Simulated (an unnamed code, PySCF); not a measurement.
B(H)2(Cl)(HNMe2) (C₂H₉BClN), SMILES BCl.CNC (of its parts, which are bonded in the computed structure), neutral, multiplicity 1. Atoms are numbered in the order given.

```xyz
14

B     -0.5062     1.0937     0.0000
H     -0.5610     1.7447    -1.0254
H     -0.5610     1.7447     1.0254
Cl    -1.7409    -0.3163     0.0000
C      1.2604    -0.3689     1.2291
N      0.9855     0.4116     0.0000
C      1.2604    -0.3689    -1.2291
H      2.2787    -0.7853     1.2075
H      0.5191    -1.1752     1.2899
H      1.1355     0.2876     2.0988
H      1.6056     1.2261     0.0000
H      2.2787    -0.7853    -1.2075
H      0.5191    -1.1752    -1.2899
H      1.1355     0.2876    -2.0988
```
Charge 0, spin multiplicity 1.

Geometry optimised at B3LYP-D3(BJ)/def2-SVP. The structure was generated by enumeration; whether it is a known compound was not checked.

Two levels are set side by side: PBE-D3(BJ)/def2-SVP (unnamed code) and B3LYP-D3(BJ)/def2-SVP (unnamed code). Each level has its own optimised geometry; the coordinates shown are those of the second. Frequencies come from the Hessian of PySCF at each geometry. Differences are taken from unrounded values.

```json
[
 {"quantity": "mean bond length (Å)", "B3LYP-D3(BJ)": "1.271", "PBE-D3(BJ)": "1.277", "PBE-D3(BJ) minus B3LYP-D3(BJ)": "0.006"},
 {"quantity": "bond B1–Cl4 (Å)", "B3LYP-D3(BJ)": "1.874", "PBE-D3(BJ)": "1.869", "PBE-D3(BJ) minus B3LYP-D3(BJ)": "-0.005"},
 {"quantity": "bond B1–N6 (Å)", "B3LYP-D3(BJ)": "1.640", "PBE-D3(BJ)": "1.643", "PBE-D3(BJ) minus B3LYP-D3(BJ)": "0.003"},
 {"quantity": "bond C5–N6 (Å)", "B3LYP-D3(BJ)": "1.482", "PBE-D3(BJ)": "1.485", "PBE-D3(BJ) minus B3LYP-D3(BJ)": "0.003"},
 {"quantity": "bond N6–C7 (Å)", "B3LYP-D3(BJ)": "1.482", "PBE-D3(BJ)": "1.485", "PBE-D3(BJ) minus B3LYP-D3(BJ)": "0.003"},
 {"quantity": "bond B1–H2 (Å)", "B3LYP-D3(BJ)": "1.216", "PBE-D3(BJ)": "1.227", "PBE-D3(BJ) minus B3LYP-D3(BJ)": "0.011"},
 {"quantity": "bond B1–H3 (Å)", "B3LYP-D3(BJ)": "1.216", "PBE-D3(BJ)": "1.227", "PBE-D3(BJ) minus B3LYP-D3(BJ)": "0.011"},
 {"quantity": "bond C5–H8 (Å)", "B3LYP-D3(BJ)": "1.100", "PBE-D3(BJ)": "1.108", "PBE-D3(BJ) minus B3LYP-D3(BJ)": "0.008"},
 {"quantity": "bond C5–H9 (Å)", "B3LYP-D3(BJ)": "1.097", "PBE-D3(BJ)": "1.106", "PBE-D3(BJ) minus B3LYP-D3(BJ)": "0.009"},
 {"quantity": "bond C5–H10 (Å)", "B3LYP-D3(BJ)": "1.097", "PBE-D3(BJ)": "1.105", "PBE-D3(BJ) minus B3LYP-D3(BJ)": "0.008"},
 {"quantity": "bond N6–H11 (Å)", "B3LYP-D3(BJ)": "1.024", "PBE-D3(BJ)": "1.032", "PBE-D3(BJ) minus B3LYP-D3(BJ)": "0.008"},
 {"quantity": "bond C7–H12 (Å)", "B3LYP-D3(BJ)": "1.100", "PBE-D3(BJ)": "1.108", "PBE-D3(BJ) minus B3LYP-D3(BJ)": "0.008"},
 {"quantity": "bond C7–H13 (Å)", "B3LYP-D3(BJ)": "1.097", "PBE-D3(BJ)": "1.106", "PBE-D3(BJ) minus B3LYP-D3(BJ)": "0.009"},
 {"quantity": "bond C7–H14 (Å)", "B3LYP-D3(BJ)": "1.097", "PBE-D3(BJ)": "1.105", "PBE-D3(BJ) minus B3LYP-D3(BJ)": "0.008"},
 {"quantity": "highest harmonic wavenumber (cm⁻¹)", "B3LYP-D3(BJ)": "3479", "PBE-D3(BJ)": "3396", "PBE-D3(BJ) minus B3LYP-D3(BJ)": "-83"},
 {"quantity": "mean harmonic wavenumber (cm⁻¹)", "B3LYP-D3(BJ)": "1467", "PBE-D3(BJ)": "1428", "PBE-D3(BJ) minus B3LYP-D3(BJ)": "-40"},
 {"quantity": "zero-point energy (kcal/mol)", "B3LYP-D3(BJ)": "75.52", "PBE-D3(BJ)": "73.47", "PBE-D3(BJ) minus B3LYP-D3(BJ)": "-2.05"}
]
```

Exact exchange tends to shorten and stiffen bonds; PBE has none, though the two functionals differ in their semilocal parts too. Here every bond is shorter with B3LYP except B1–Cl4, which is 0.005 Å longer. Differences between two approximate levels are no errors against the true value.
